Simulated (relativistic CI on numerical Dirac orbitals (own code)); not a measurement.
# Es2+: computed level list

Method of calculation: Dirac-Coulomb-Breit CI, KLI orbitals optimised for each configuration, a model potential for QED, valence Slater integrals scaled by 0.85, P86 correlation energy added to each configuration (own radial code, finite nucleus).

Configurations in the expansion (outside the closed core [Xe] 4f14 5d10 6s2): 5f11 6p6, 5f10 6p6 7s, 5f10 6p6 6d, 5f10 6p6 7p, 5f9 6p6 7s2, 5f10 6p6 8s, 5f10 6p6 8p, 5f13 6p4. Levels of other configurations are missing.

```tsv
No.	Configuration	Term	J	E (eV)	%	Next component (%)	jj configuration (%)
41	5f10(3G) 6d	4G	11/2	3.8951	21	16 4H	5f7/2^4 6d3/2 (44)
42	5f11 6p6	4F°	3/2	3.9128	32	21 2D°	5f5/2^5 5f7/2^6 (57)
43	5f10(5I) 6d	6I	13/2	3.9380	33	24 4H	5f5/2^5 5f7/2^5 6d3/2 (49)
44	5f11 6p6	4G°	5/2	4.0193	51	18 2F°	5f5/2^5 5f7/2^6 (84)
45	5f10(3G) 6d	4H	11/2	4.0590	23	22 2H	5f7/2^4 6d3/2 (53)
46	5f10(5I) 6d	4I	15/2	4.1056	34	30 6K	5f5/2^5 5f7/2^5 6d3/2 (54)
47	5f10(5F) 7s	6F	9/2	4.1280	32	25 4F	5f7/2^4 7s (46)
48	5f10(3P) 6d	4P	1/2	4.1323	46	19 6D	5f7/2^4 6d3/2 (86)
49	5f11 6p6	4D°	7/2	4.1598	75	13 2G°	5f5/2^5 5f7/2^6 (68)
50	5f10(5I) 6d	6L	17/2	4.1729	37	24 4K	5f5/2^5 5f7/2^5 6d3/2 (76)
51	5f10(1D) 6d	2F	5/2	4.1903	20	19 4G	5f7/2^4 6d3/2 (81)
52	5f10(5F) 6d	4H	13/2	4.1969	31	19 2I	5f7/2^4 6d3/2 (61)
53	5f11 6p6	2I°	11/2	4.2118	57	35 2H°	5f5/2^5 5f7/2^6 (90)
54	5f10(5I) 7s	6I	7/2	4.2393	23	20 4H	5f7/2^4 7s (45)
55	5f10(5F) 6d	6P	7/2	4.2960	15	15 4G	5f7/2^4 6d3/2 (46)
56	5f11 6p6	2L°	17/2	4.3175	100		5f5/2^5 5f7/2^6 (100)
57	5f10(5I) 6d	4G	11/2	4.3301	26	13 5f10 6p6 7s 6I	5f5/2^5 5f7/2^5 7s (30)
58	5f10(5I) 7s	6I	9/2	4.3324	30	15 4H	5f5/2^5 5f7/2^5 7s (38)
59	5f10(3G) 6d	4H	13/2	4.3747	27	21 4I	5f7/2^4 6d5/2 (31)
60	5f10(5F) 7s	4F	7/2	4.3925	24	15 6F	5f5/2^5 5f7/2^5 7s (36)
61	5f10(3K) 7s	4K	17/2	4.4075	39	22 2L	5f5/2^5 5f7/2^5 7s (67)
62	5f10(5I) 7s	4I	11/2	4.4099	21	14 6F	5f5/2^5 5f7/2^5 7s (43)
63	5f10(3D) 6d	4D	3/2	4.4157	22	18 6D	5f7/2^4 6d3/2 (82)
64	5f10(5I) 6d	6I	15/2	4.4188	35	23 4I	5f5/2^5 5f7/2^5 6d5/2 (45)
65	5f10(5I) 6d	6H	9/2	4.4228	19	15 5f10 6p6 7s 6F	5f5/2^5 5f7/2^5 6d3/2 (21)
66	5f10(5F) 7s	4F	9/2	4.4748	21	19 4I	5f5/2^5 5f7/2^5 7s (42)
67	5f10(3F) 6d	4P	5/2	4.4903	25	19 6D	5f7/2^4 6d3/2 (58)
68	5f10(5F) 6d	6H	15/2	4.4919	17	14 4I	5f7/2^4 6d5/2 (30)
69	5f10(5I) 6d	6K	17/2	4.5054	46	24 4L	5f5/2^5 5f7/2^5 6d5/2 (76)
70	5f10(1L) 7s	2L	15/2	4.5238	16	14 2K	5f5/2^5 5f7/2^5 7s (46)
```

Energies count from the lowest computed level; ° marks odd parity. Percentages are summed over parent terms; the parents shown are those of the largest component, closed shells are left out there. Filled j subshells are mostly left out of the jj labels.

The mean weight of the leading LS term, summed over parents, in these 30 levels is 33 %, and that of the leading jj configuration (from the same eigenvectors) 56 %, so jj coupling describes them better and the LS labels are nominal.

Correlation outside the listed configurations is missing or only estimated: errors of thousands of cm⁻¹ between configurations and terms are usual at this charge. Rates and lifetimes follow the computed energies and can be off by large factors. The fine structure of a lone outer electron comes out too small, for d and f at times inverted, and misplaced configurations move strength between like terms.

LS names give the leading component of a level, which can be under half, so a name can repeat, a term be missing and a line seem to break the LS rules.

The run behind this took 2.5 s (wall time) on one thread (processor not recorded).
